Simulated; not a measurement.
Results of a calculation; reference values are marked as such.
All-electron atom: Ce IV in [Xe] 4f1. Level of theory: scalar-relativistic Kohn-Sham, exchange-only B88, spin-polarised, spherical densities, point nucleus; open shells are filled with parallel spins first (spin-orbit coupling, left out, can overturn this in heavy ions) (a radial shooting solver on a logarithmic mesh with Libxc functionals).

Unscreened Slater integrals over Kohn-Sham orbitals (eV). They are taken over the spin-up orbitals. Empty in this configuration: 5d.

integral     value
F0(4f,4f)   23.814
F2(4f,4f)   11.111
F4(4f,4f)   6.9274
F6(4f,4f)   4.9711
F0(4f,5p)   16.644
F2(4f,5p)   6.3089
G2(4f,5p)   3.6804
G4(4f,5p)   2.7901
F0(4f,5s)   18.381
G3(4f,5s)   4.0592
F0(4f,4d)   27.480
F2(4f,4d)   12.903
F4(4f,4d)   8.1727
G1(4f,4d)   15.241
G3(4f,4d)   9.4703
G5(4f,4d)   6.6689
F0(4f,5d)   12.877
F2(4f,5d)   3.8175
F4(4f,5d)   1.9958
G1(4f,5d)   2.1149
G3(4f,5d)   1.6632
G5(4f,5d)   1.2575
F0(5p,5p)   14.250
F2(5p,5p)   7.7190
F0(5p,5s)   15.142
G1(5p,5s)   10.187
F0(5p,4d)   17.737
F2(5p,4d)   5.1569
G1(5p,4d)   1.4815
G3(5p,4d)   1.4414
F0(5p,5d)   11.780
F2(5p,5d)   5.8131
G1(5p,5d)   6.8078
G3(5p,5d)   4.2393
F0(5s,5s)   16.286
F0(5s,4d)   19.858
G2(5s,4d)   2.2303
F0(5s,5d)   12.210
G2(5s,5d)   4.3681
F0(4d,4d)   32.927
F2(4d,4d)   16.766
F4(4d,4d)   11.211
F0(4d,5d)   13.399
F2(4d,5d)   2.7699
F4(4d,5d)   1.1785
G0(4d,5d)  0.61736
G2(4d,5d)  0.74219
G4(4d,5d)  0.61233
F0(5d,5d)   10.361
F2(5d,5d)   5.4970
F4(5d,5d)   3.6744

Derived for the open shells (J is the average intra-shell exchange parameter used in DFT+U). 4f: F4/F2 = 0.623, F6/F2 = 0.447, J = (286 F2 + 195 F4 + 250 F6)/6435 = 0.8969 eV.

Run time: the calculation behind this needed 0.35 s of wall time on one thread of Arm Neoverse N1. The host was shared, so the time is rough.
